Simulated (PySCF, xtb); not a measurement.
C5H4F2O, SMILES C=C1OC=C(F)[C@H]1F.

GFN2-xTB (xtb) at its own geometry gives an orbital gap of 3.89 eV and a dipole moment of 2.60 D.

The structure is a stationary point at PBE-D3(BJ)/def2-SVP. The structure was generated by enumeration; whether it is a known compound was not checked. One conformer was computed; it need not be the lowest.

### Question
What does ωB97X/def2-TZVP (PySCF) give? (An estimate is asked for; the answer gives what the named calculation found.)

### Answer
gap 10.10 eV (levels -9.11 and 0.99 eV), dipole 1.84 D.
